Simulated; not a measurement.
Calculated with an electronic-structure code (gas phase, PBE0-D4/def2-TZVP geometries, no zero-point term in ΔE). CCSD(T)/CBS is the MP2 limit (def2-TZVPP, def2-QZVPP) plus CCSD(T) − MP2 in def2-TZVPP, frozen cores. This one scheme is used for every species. DFT in def2-TZVPP. B3LYP here is the variant with VWN-RPA as its local correlation; programs differ in this. Each species was taken in one conformer, which may not be the lowest.

Reaction (ligand exchange at a B–O bond): `COB(F)F` + H–F → `FB(F)F` + CH₃OH

`COB(F)F`:

```xyz
8

C     0.608   -0.475    0.772
O    -0.572   -0.461   -0.013
B    -0.823    0.487   -0.922
F    -1.946    0.432   -1.616
F     0.008    1.494   -1.167
H     0.326   -0.435    1.825
H     1.140   -1.409    0.583
H     1.260    0.368    0.538
```

H–F:

```xyz
2

F     0.239    0.368    0.138
H    -0.239   -0.368   -0.138
```

`FB(F)F`:

```xyz
4

F     0.258   -0.016   -1.285
B     0.000    0.000    0.000
F    -0.921    0.804    0.474
F     0.663   -0.788    0.812
```

CH₃OH:

```xyz
6

C    -0.058   -0.113   -0.333
O     0.314   -0.209    1.023
H     0.073   -1.103   -0.771
H     0.571    0.592   -0.890
H    -1.108    0.179   -0.459
H     0.208    0.654    1.430
```

```
        level  ΔE (kJ/mol)
    r2SCAN-D4         -8.4
     B3LYP-D4         -6.0
      ωB97X-V         -7.1
CCSD/def2-SVP        -11.8
```

Question: What does CCSD(T)/CBS give? (Best estimate.)

Answer: the program gave: -3.0 kJ/mol. The listed levels differ from it by -5.4, -3.0, -4.1, -8.8 kJ/mol.

Largest T1 diagnostic among the species: 0.012.

In def2-TZVPP, CCSD(T) changes the Hartree–Fock value by +9.4 kJ/mol (the triples alone add +1.3 kJ/mol) and MP2 changes it by +11.0 kJ/mol. Leaving LDA and LC-ωPBE aside and taking each functional with its dispersion term where it has one, the values, not all of them listed here, spread over 6.9 kJ/mol, from B97M-V to revPBE-D4. LDA lies +8.3 kJ/mol from PBE without D4. The D4 term adds +4.8 kJ/mol with B3LYP and +2.6 kJ/mol with PBE0; it sums over pairs of atoms, weighted by their polarisabilities, and B3LYP, whose exchange is more repulsive, gets the larger term.

CCSD(T)/CBS has its own doubt, a few kJ/mol and more with outer-core shells, so smaller differences from it don't rank the levels.

Wall times of runs on species here (2 to 8 atoms): CCSD(T)/def2-SVP single point (4 runs), 0.15 to 4.2 s each on 2 to 4 threads; PBE0-D4/def2-TZVPP single point (4 runs), 0.15 to 2.8 s each on 2 to 4 threads; B3LYP-D4/def2-TZVPP single point (4 runs), 0.25 to 3.4 s each on 2 to 4 threads; B97M-V/def2-TZVPP single point (4 runs), 0.45 to 10 s each on 2 to 4 threads; CCSD(T)/def2-TZVPP single point (4 runs), 0.25 s to 1.9 min each on 2 to 4 threads; MP2/def2-QZVPP single point, 25 s on 2 threads. The processor was Intel Xeon 6975P-C (where recorded). Some hosts were shared with other jobs. The program was a development build.
